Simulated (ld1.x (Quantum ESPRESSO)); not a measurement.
LDA (PZ) RRKJ dataset for protactinium (Pa), scalar-relativistic all-electron reference.

```json
{"Element": "Pa (Z = 91)", "Generator": "ld1.x (Quantum ESPRESSO) 7.5", "Type": "norm-conserving RRKJ (Kleinman–Bylander form)", "Functional": "LDA (PZ)", "Relativity": "scalar-relativistic", "Frozen core": "[Xe] 4f14 5d10", "Valence charge": "13", "Reference configuration": "5f2 6s2 6p6 6d1 7s2 7p0", "Partial waves": "6p (bound): rc 2.45 bohr; 6d (bound): rc 4.05 bohr; 5f (bound): rc 1.45 bohr; 6s (bound): rc 2.30 bohr", "Local potential": "the s channel", "Core correction": "none", "rho0": "0.005"}
```

Occupied shells without a wave of their own: 7s. They enter only through the test configuration that unscreens the potential.

Problem. Does this generation succeed?

Solution. No. ld1.x (Quantum ESPRESSO) 7.5 stopped with "run_pseudo: Errors in PS-KS equation": the pseudo-atom solver did not find the valence states with the expected number of nodes, which is the usual sign of a ghost state. Before that it printed "Warning: n=3, l=2 expected 0 nodes, found 1".

Time and hardware: the calculation behind this lasted 1.3 s of wall time on one thread (processor not recorded).
